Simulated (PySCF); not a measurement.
**The 14-electron isoelectronic series, non-relativistic**

Calculated with PySCF 2.14 from differences of total energies of unrestricted determinants, without spin-orbit coupling. Each ion has its own even-tempered basis scaled to its charge (20s14p6d5f for the first); frozen: 1s2. Ionisation energies in eV.

```csv
ion,configuration,UHF,LDA,PBE,PBE0,r2SCAN,MP2 (outer shells),CCSD (outer shells),"NIST (with spin-orbit, Breit and QED)"
S²⁺,[Ne] 3s2 3p2 (3P),34.153,34.877,34.834,34.874,35.019,34.624,n/a,34.86 ± 0.04 (s)
Ti⁸⁺,[Ne] 3s2 3p2 (3P),191.14,192.17,192.11,192.14,192.38,191.71,191.67,192.1 ± 0.4 (s)
Zn¹⁶⁺,[Ne] 3s2 3p2 (3P),572.65,573.90,573.93,573.91,574.22,573.20,573.10,577.8 ± 1.3 (s)
Sr²⁴⁺,[Ne] 3s2 3p2 (3P),1148.4,1149.8,1150.0,1149.9,1150.2,1148.9,1148.8,1165 ± 3 (s)
Pd³²⁺,[Ne] 3s2 3p2 (3P),1918.0,1919.4,1919.8,1919.7,1920.0,1918.3,1918.1,1962 ± 4 (s)
Xe⁴⁰⁺,[Ne] 3s2 3p2 (3P),2881.2,2882.6,2883.2,2883.0,2883.3,2881.4,2881.1,2975 ± 4 (t)
Sm⁴⁸⁺,[Ne] 3s2 3p2 (3P),4037.8,4039.3,4040.0,4039.8,4040.0,4037.9,4037.5,4227 ± 4 (t)
Yb⁵⁶⁺,[Ne] 3s2 3p2 (3P),5388.0,5389.6,5390.5,5390.2,5390.4,5388.0,5387.5,5731 ± 5 (t)
Pt⁶⁴⁺,[Ne] 3s2 3p2 (3P),6931.6,6933.2,6934.3,6934.0,6934.1,6931.5,6930.9,7512 ± 24 (t)
Pu⁸⁰⁺,[Ne] 3s2 3p2 (3P),10599.4,10600.9,10602.4,10602.0,10602.2,10599.0,10598.2,12060 ± 150 (t)
No⁸⁸⁺,[Ne] 3s2 3p2 (3P),12723.4,12724.8,12726.6,12726.1,12726.3,12722.8,12721.9,15000 ± 300 (t)
Ds⁹⁶⁺,[Ne] 3s2 3p2 (3P),15040.8,15042.2,15044.2,15043.7,15043.8,15040.1,15039.1,18400 ± 400 (t)
```

Q: Interpolate the row of Rn⁷²⁺.

A: configuration [Ne] 3s2 3p2 (3P); UHF 8668.8; LDA 8670.3; PBE 8671.6; PBE0 8671.2; r2SCAN 8671.4; MP2 (outer shells) 8668.6; CCSD (outer shells) 8668.0; NIST (with spin-orbit, Breit and QED) 9610 ± 70 (t).

Each ion has its own basis, so a series isn't perfectly smooth.

NIST values marked (s) are semi-empirical, (t) theoretical. Open shells are high-spin determinants of the terms that Hund's rules give.

All relativistic terms are absent from the calculated values; where these lie close to NIST, scalar and spin-orbit shifts of opposite sign can cancel.
